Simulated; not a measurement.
Isolated molecules relaxed with PBE0-D4/def2-TZVP; ΔE leaves out vibrations. CBS: MP2 limit from def2 TZ/QZ plus the TZ coupled-cluster correction, frozen cores. DFT in def2-TZVPP. B3LYP here is the variant with VWN-RPA as its local correlation; programs differ in this. Elements past krypton have def2 core potentials. For I outer-core shells are correlated without core-valence functions, which leaves a few kJ/mol of doubt a bond. One conformer a species, not always the lowest.

Reaction (formal exchange of groups at the Si–C bond): `C[SiH2]CF` + `FC(I)CI` → `FC[SiH2]CI` + `CC(F)I`

```json
{"level": "PBE-D4", "ΔE (kJ/mol)": "0.7", "difference from CCSD(T)/CBS": "3.8"}
{"level": "r2SCAN-D4", "ΔE (kJ/mol)": "1.0", "difference from CCSD(T)/CBS": "4.1"}
{"level": "B3LYP-D4", "ΔE (kJ/mol)": "-0.6", "difference from CCSD(T)/CBS": "2.5"}
{"level": "ωB97X-V", "ΔE (kJ/mol)": "-3.5", "difference from CCSD(T)/CBS": "-0.4"}
{"level": "ωB97M-V", "ΔE (kJ/mol)": "-3.0", "difference from CCSD(T)/CBS": "0.1"}
{"level": "PBE", "ΔE (kJ/mol)": "1.6", "difference from CCSD(T)/CBS": "4.7"}
{"level": "r2SCAN", "ΔE (kJ/mol)": "1.1", "difference from CCSD(T)/CBS": "4.2"}
{"level": "PBE0", "ΔE (kJ/mol)": "-0.5", "difference from CCSD(T)/CBS": "2.6"}
{"level": "SCS-MP2/def2-TZVPP", "ΔE (kJ/mol)": "-1.6", "difference from CCSD(T)/CBS": "1.5"}
{"level": "CCSD/def2-TZVPP", "ΔE (kJ/mol)": "-2.9", "difference from CCSD(T)/CBS": "0.2"}
{"level": "HF/def2-QZVPP", "ΔE (kJ/mol)": "-4.7", "difference from CCSD(T)/CBS": "-1.6"}
{"level": "MP2/def2-QZVPP", "ΔE (kJ/mol)": "-1.1", "difference from CCSD(T)/CBS": "2.0"}
{"level": "SCS-MP2/def2-QZVPP", "ΔE (kJ/mol)": "-2.2", "difference from CCSD(T)/CBS": "0.9"}
{"level": "HF/CBS(def2)", "ΔE (kJ/mol)": "-4.7", "difference from CCSD(T)/CBS": "-1.6"}
{"level": "MP2/CBS(def2)", "ΔE (kJ/mol)": "-1.4", "difference from CCSD(T)/CBS": "1.7"}
{"level": "CCSD/CBS(def2)", "ΔE (kJ/mol)": "-3.7", "difference from CCSD(T)/CBS": "-0.6"}
{"level": "CCSD(T)/CBS", "ΔE (kJ/mol)": "-3.1", "difference from CCSD(T)/CBS": "0"}
```

Largest T1 diagnostic among the species: 0.011.

CCSD(T)/CBS has its own doubt, a few kJ/mol and more with outer-core shells, so smaller differences from it don't rank the levels.

Wall-clock times of runs on species here (8 to 11 atoms): PBE-D4/def2-TZVPP single point (4 runs), 2.9 to 4.3 s each on 2 to 4 threads; r2SCAN-D4/def2-TZVPP single point (4 runs), 5.5 to 7 s each on 2 to 4 threads; MP2/def2-QZVPP single point (4 runs), 3.6 to 37 s each on 2 to 4 threads, plus one NVIDIA H100 GPU for one of the runs; CCSD(T)/def2-TZVPP single point (4 runs), 7.5 s to 8.8 min each on 2 to 4 threads, plus one NVIDIA H100 GPU for one of the runs. They ran on AMD EPYC 7R13 or Arm Neoverse V1 (where recorded). Some hosts and some GPUs were shared with other jobs. The program was a development build.
